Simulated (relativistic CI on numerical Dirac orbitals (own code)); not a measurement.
Level scheme of Fr II

Calculated at this level of theory: Dirac-Coulomb-Breit CI, KLI orbitals optimised for each configuration, model QED, valence Slater integrals scaled by 0.85, P86 correlation estimate, and configurations built on the next ion tied to the tabulated ionisation energy (semi-empirical) (own radial code, finite nucleus).

Configuration list (outside the closed core [Xe] 4f14 5d10): 6s2.6p6, 6s2.6p5.6d, 6s2.6p5.7s, 6s2.6p5.7p, 6s2.6p5.7d, 6s2.6p5.8s, 6s2.6p5.6f, 6s2.6p5.7f, 6s2.6p4.6d2, 6s2.6p5.5f, 6s2.6p5.8p, 6s2.6p5.8d, 6s2.6p5.5g, 6s.6p6.6d, 6s2.6p5.8f. Levels of other configurations are missing.

| No. | Configuration | Term | J | E (cm⁻¹) | % | Next component (%) | Landé g | jj configuration (%) |
| --- | --- | --- | --- | --- | --- | --- | --- | --- |
| 1 | 6s2.6p6 | 1S | 0 | 0.0 | 98 | 1 6s2.6p4.6d2 1S |  | closed (98) |
| 2 | 6s2.6p5.7s | 3P° | 2 | 102500.6 | 94 | 4 6s2.6p5.6d 3P° | 1.495 | 6p3/2^3 7s (94) |
| 3 | 6s2.6p5.7s | 1P° | 1 | 104598.6 | 55 | 34 3P° | 1.216 | 6p3/2^3 7s (89) |
| 4 | 6s2.6p5.6d | 3P° | 0 | 109552.2 | 99 | 1 6s2.6p5.7s 3P° |  | 6p3/2^3 6d3/2 (99) |
| 5 | 6s2.6p5.6d | 3P° | 1 | 112248.4 | 77 | 13 3D° | 1.328 | 6p3/2^3 6d3/2 (73) |
| 6 | 6s2.6p5.6d | 3F° | 4 | 113931.8 | 100 |  | 1.250 | 6p3/2^3 6d5/2 (100) |
| 7 | 6s2.6p5.6d | 3P° | 2 | 115269.5 | 55 | 27 3D° | 1.349 | 6p3/2^3 6d5/2 (73) |
| 8 | 6s2.6p5.6d | 3F° | 3 | 115704.5 | 61 | 27 1F° | 1.090 | 6p3/2^3 6d3/2 (98) |
| 9 | 6s2.6p5.6d | 1D° | 2 | 117824.6 | 47 | 27 3F° | 0.953 | 6p3/2^3 6d3/2 (78) |
| 10 | 6s2.6p5.6d | 3D° | 3 | 119261.2 | 63 | 37 1F° | 1.211 | 6p3/2^3 6d5/2 (98) |
| 11 | 6s2.6p5.7p | 3S | 1 | 121993.7 | 55 | 40 3P | 1.735 | 6p3/2^3 7p1/2 (87) |
| 12 | 6s2.6p5.7p | 3D | 2 | 122917.8 | 51 | 38 1D | 1.142 | 6p3/2^3 7p1/2 (99) |
| 13 | 6s2.6p5.7p | 3D | 3 | 126286.1 | 100 |  | 1.334 | 6p3/2^3 7p3/2 (100) |
| 14 | 6s2.6p5.7p | 1P | 1 | 126804.3 | 63 | 16 3S | 1.121 | 6p3/2^3 7p3/2 (88) |
| 15 | 6s2.6p5.6d | 3D° | 1 | 127497.6 | 44 | 41 1P° | 0.796 | 6p3/2^3 6d5/2 (67) |
| 16 | 6s2.6p5.7p | 3P | 2 | 127791.1 | 71 | 29 1D | 1.356 | 6p3/2^3 7p3/2 (99) |
| 17 | 6s2.6p5.7p | 1S | 0 | 130027.1 | 62 | 37 3P |  | 6p3/2^3 7p3/2 (98) |
| 18 | 6s2.6p5.8s | 3P° | 2 | 143146.3 | 96 | 2 6s2.6p5.7d 3P° | 1.493 | 6p3/2^3 8s (96) |
| 19 | 6s2.6p5.8s | 1P° | 1 | 143570.6 | 49 | 25 3P° | 1.218 | 6p3/2^3 8s (74) |
| 20 | 6s2.6p5.7s | 3P° | 0 | 144219.8 | 97 | 2 6s2.6p5.7d 3P° |  | 6p1/2 6p3/2^4 7s (97) |
| 21 | 6s2.6p5.7s | 3P° | 1 | 145250.2 | 47 | 29 1P° | 1.275 | 6p1/2 6p3/2^4 7s (75) |
| 22 | 6s2.6p5.7d | 3P° | 0 | 147222.3 | 97 | 2 6s2.6p5.7s 3P° |  | 6p3/2^3 7d3/2 (97) |
| 23 | 6s2.6p5.7d | 3P° | 1 | 147479.2 | 79 | 12 3D° | 1.336 | 6p3/2^3 7d3/2 (68) |
| 24 | 6s2.6p5.7d | 3F° | 3 | 148147.0 | 55 | 33 1F° | 1.082 | 6p3/2^3 7d3/2 (98) |
| 25 | 6s2.6p5.7d | 3P° | 2 | 148147.6 | 47 | 38 3D° | 1.319 | 6p3/2^3 7d5/2 (61) |
| 26 | 6s2.6p5.7d | 3F° | 4 | 148166.1 | 100 |  | 1.250 | 6p3/2^3 7d5/2 (100) |
| 27 | 6s2.6p5.7d | 1D° | 2 | 148751.0 | 55 | 22 3F° | 0.961 | 6p3/2^3 7d3/2 (65) |
| 28 | 6s2.6p5.5f | 3D | 1 | 149223.6 | 93 | 3 6s2.6p5.6f 3D | 0.506 | 6p3/2^3 5f5/2 (93) |
| 29 | 6s2.6p5.7d | 3D° | 3 | 149450.3 | 67 | 32 1F° | 1.223 | 6p3/2^3 7d5/2 (99) |
| 30 | 6s2.6p5.5f | 3D | 2 | 149804.3 | 72 | 11 1D | 1.112 | 6p3/2^3 5f7/2 (52) |
| 31 | 6s2.6p5.5f | 3G | 5 | 149931.5 | 96 | 2 6s2.6p5.6f 3G | 1.200 | 6p3/2^3 5f7/2 (96) |
| 32 | 6s2.6p5.8p | 3S | 1 | 150279.1 | 53 | 42 3P | 1.721 | 6p3/2^3 8p1/2 (87) |
| 33 | 6s2.6p5.5f | 3G | 4 | 150469.0 | 51 | 45 1G | 1.030 | 6p3/2^3 5f5/2 (97) |
| 34 | 6s2.6p5.8p | 3D | 2 | 150642.3 | 47 | 37 1D | 1.136 | 6p3/2^3 8p1/2 (94) |
| 35 | 6s2.6p5.5f | 3D | 3 | 150748.4 | 46 | 26 1F | 1.180 | 6p3/2^3 5f7/2 (92) |
| 36 | 6s2.6p5.7d | 1P° | 1 | 150859.4 | 46 | 32 3D° | 0.772 | 6p3/2^3 7d5/2 (50) |
| 37 | 6s2.6p5.5f | 3F | 4 | 151521.8 | 71 | 20 1G | 1.184 | 6p3/2^3 5f7/2 (98) |
| 38 | 6s2.6p5.5f | 1F | 3 | 151539.1 | 37 | 35 3F | 0.964 | 6p3/2^3 5f5/2 (94) |
| 39 | 6s2.6p5.5f | 1D | 2 | 151760.8 | 48 | 43 3F | 0.881 | 6p3/2^3 5f5/2 (55) |
| 40 | 6s2.6p5.8p | 3D | 3 | 151845.5 | 99 |  | 1.333 | 6p3/2^3 8p3/2 (99) |
| 41 | 6s2.6p5.8p | 1P | 1 | 152024.4 | 65 | 15 3S | 1.113 | 6p3/2^3 8p3/2 (87) |
| 42 | 6s2.6p5.8p | 3P | 2 | 152469.0 | 66 | 27 1D | 1.324 | 6p3/2^3 8p3/2 (93) |
| 43 | 6s2.6p5.8p | 1S | 0 | 153513.5 | 63 | 34 3P |  | 6p3/2^3 8p3/2 (97) |
| 44 | 6s2.6p5.6d | 3F° | 2 | 155143.8 | 69 | 20 1D° | 0.783 | 6p1/2 6p3/2^4 6d3/2 (95) |
| 45 | 6s2.6p5.6d | 3P° | 2 | 156304.6 | 37 | 36 3D° | 1.268 | 6p1/2 6p3/2^4 6d5/2 (90) |
| 46 | 6s2.6p5.6d | 3F° | 3 | 157083.9 | 37 | 34 1F° | 1.115 | 6p1/2 6p3/2^4 6d5/2 (95) |
| 47 | 6s2.6p5.8d | 1P° | 1 | 159729.5 | 46 | 21 3P° | 1.029 | 6p3/2^3 8d5/2 (74) |
| 48 | 6s2.6p5.8d | 3P° | 0 | 160759.3 | 100 |  |  | 6p3/2^3 8d3/2 (100) |
| 49 | 6s2.6p5.6f | 3D | 1 | 160966.3 | 90 | 4 6s2.6p5.5f 3D | 0.503 | 6p3/2^3 6f5/2 (90) |
| 50 | 6s2.6p5.8d | 3P° | 1 | 161054.8 | 60 | 34 3D° | 1.123 | 6p3/2^3 8d3/2 (97) |
| 51 | 6s2.6p5.8d | 3F° | 4 | 161180.3 | 100 |  | 1.250 | 6p3/2^3 8d5/2 (100) |
| 52 | 6s2.6p5.8d | 3F° | 3 | 161247.6 | 52 | 38 1F° | 1.070 | 6p3/2^3 8d3/2 (97) |
| 53 | 6s2.6p5.8d | 3D° | 2 | 161349.8 | 59 | 26 3P° | 1.200 | 6p3/2^3 8d3/2 (82) |
| 54 | 6s2.6p5.6f | 3G | 5 | 161374.8 | 96 | 3 6s2.6p5.5f 3G | 1.200 | 6p3/2^3 6f7/2 (96) |
| 55 | 6s2.6p5.6f | 3D | 2 | 161377.5 | 76 | 10 3F | 1.097 | 6p3/2^3 6f7/2 (49) |
| 56 | 6s2.6p5.8d | 1D° | 2 | 161501.8 | 63 | 23 3P° | 1.077 | 6p3/2^3 8d5/2 (82) |
| 57 | 6s2.6p5.8d | 3D° | 3 | 161630.0 | 70 | 28 1F° | 1.236 | 6p3/2^3 8d5/2 (100) |
| 58 | 6s2.6p5.6f | 3G | 4 | 161788.0 | 53 | 41 1G | 1.036 | 6p3/2^3 6f5/2 (98) |
| 59 | 6s2.6p5.6f | 3D | 3 | 161831.0 | 45 | 28 1F | 1.174 | 6p3/2^3 6f7/2 (94) |
| 60 | 6s2.6p5.6f | 3F | 3 | 162281.7 | 36 | 36 1F | 0.968 | 6p3/2^3 6f5/2 (94) |
| 61 | 6s2.6p5.6f | 3F | 4 | 162288.0 | 69 | 24 1G | 1.180 | 6p3/2^3 6f7/2 (98) |
| 62 | 6s2.6p5.6f | 1D | 2 | 162469.5 | 52 | 42 3F | 0.855 | 6p3/2^3 6f5/2 (49) |
| 63 | 6s2.6p5.5g | 3F° | 2 | 163014.9 | 100 |  | 0.666 | 6p3/2^3 5g7/2 (100) |
| 64 | 6s2.6p5.5g | 3F° | 3 | 163016.7 | 57 | 43 1F° | 1.048 | 6p3/2^3 5g9/2 (95) |
| 65 | 6s2.6p5.5g | 3H° | 6 | 163055.8 | 100 |  | 1.167 | 6p3/2^3 5g9/2 (100) |
| 66 | 6s2.6p5.5g | 1H° | 5 | 163057.9 | 54 | 46 3H° | 1.015 | 6p3/2^3 5g7/2 (97) |
| 67 | 6s2.6p5.5g | 3F° | 4 | 163156.1 | 42 | 32 3G° | 1.121 | 6p3/2^3 5g9/2 (95) |
| 68 | 6s2.6p5.5g | 3G° | 3 | 163159.3 | 58 | 24 1F° | 0.869 | 6p3/2^3 5g7/2 (95) |
| 69 | 6s2.6p5.5g | 3G° | 5 | 163207.3 | 73 | 14 3H° | 1.151 | 6p3/2^3 5g9/2 (97) |
| 70 | 6s2.6p5.5g | 1G° | 4 | 163207.5 | 40 | 33 3G° | 0.963 | 6p3/2^3 5g7/2 (95) |

Energies count from the lowest computed level; ° marks odd parity. Filled j subshells are mostly left out of the jj labels.

The mean weight of the leading LS term, summed over parents, in these 70 levels is 67 %, and that of the leading jj configuration (from the same eigenvectors) 89 %, so jj coupling describes them better and the LS labels are nominal.

Configurations that consist of the next ion and one excited electron were tied to the tabulated ionisation energy; Rydberg ones are usually within 1,000 to 3,000 cm⁻¹ and the lowest ones within about 6,000 (9,000 in d shells), while levels on excited terms of the next ion carry the error of that term, and the other configurations can be misplaced by 10,000 cm⁻¹ or more. Rates follow the energies as ν³ (E1, M1) or ν⁵ (E2), so rates, branching and lifetimes can be off by large factors. The fine structure of a lone outer electron comes out too small, for d and f at times inverted, and misplaced configurations move strength between like terms.

LS names give the leading component of a level, which can be under half, so a name can repeat, a term be missing and a line seem to break the LS rules.

Cost: the calculation behind this took 7.7 s of wall time on one thread (processor not recorded).
